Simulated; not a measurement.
GaCl2(iPr) (C₃H₇Cl₂Ga). The state is a singlet with charge 0. Geometry B3LYP-D4/def2-SVP.

Cartesian coordinates in Å:
```
C 0.2036 -0.1831 0.3961
C -1.1133 -0.9621 0.2978
C -0.0178 1.2932 0.7513
Cl 3.2423 -1.0143 -1.5164
Cl 0.2706 0.2821 -3.1720
Ga 1.2052 -0.3170 -1.3099
H 0.8548 -0.6491 1.1543
H -0.9530 -2.0344 0.1006
H -1.7597 -0.5676 -0.5032
H -1.6780 -0.8826 1.2440
H -0.5703 1.3793 1.7041
H 0.9293 1.8440 0.8711
H -0.6137 1.8117 -0.0179
```

Another isomer (singlet) lies 0.05 eV lower at PBE0-D4/def2-TZVP; other spin states weren't run for this one.

Question: Estimate the orbital energies around the gap (eV) with HF/STO-3G, HF/def2-TZVP, PBE-D4/def2-SVP, r2SCAN-D4/def2-TZVP, ωB97M-V/def2-TZVP.

Answer: 
| orbital | HF/STO-3G | HF/def2-TZVP | PBE-D4/def2-SVP | r2SCAN-D4/def2-TZVP | ωB97M-V/def2-TZVP |
| --- | --- | --- | --- | --- | --- |
| HOMO−9 | -11.60 | -15.51 | -10.26 | -10.74 | -14.29 |
| HOMO−8 | -11.37 | -15.04 | -9.63 | -10.14 | -13.68 |
| HOMO−7 | -11.16 | -13.82 | -8.91 | -9.42 | -12.72 |
| HOMO−6 | -10.83 | -13.70 | -8.75 | -9.16 | -12.58 |
| HOMO−5 | -10.63 | -13.39 | -8.53 | -8.98 | -12.31 |
| HOMO−4 | -10.57 | -12.91 | -7.87 | -8.42 | -11.84 |
| HOMO−3 | -10.19 | -12.82 | -7.85 | -8.38 | -11.82 |
| HOMO−2 | -9.71 | -12.37 | -7.42 | -8.01 | -11.33 |
| HOMO−1 | -9.42 | -12.17 | -7.21 | -7.79 | -11.12 |
| HOMO | -8.84 | -10.83 | -6.78 | -7.15 | -10.20 |
| LUMO | 3.90 | 1.72 | -1.84 | -1.81 | 0.47 |
| LUMO+1 | 6.36 | 2.42 | -1.62 | -1.55 | 0.93 |
| LUMO+2 | 10.15 | 3.73 | 0.64 | 0.78 | 2.47 |
| LUMO+3 | 13.38 | 4.10 | 0.90 | 1.12 | 2.87 |
| LUMO+4 | 16.02 | 4.85 | 2.11 | 2.16 | 3.67 |
| LUMO+5 | 17.26 | 5.02 | 2.21 | 2.28 | 3.76 |

Timing: 5 timed runs behind this (inputs of 13 atoms) needed 0.3 to 16 s of wall time each (median 4.1 s), on 4 threads of Arm Neoverse V1. Among them: PBE-D4/def2-SVP single point, 1.8 s; r2SCAN-D4/def2-TZVP single point, 7 s; wB97M-V/def2-TZVP single point, 16 s. Launch command: `dft run in.yaml --threads 4 --pin off --events-out ev --progress --plain --max-ram 4787MiB`. Each time covers all that its run computed. The hosts were shared, so the times are rough. The program was a development build.
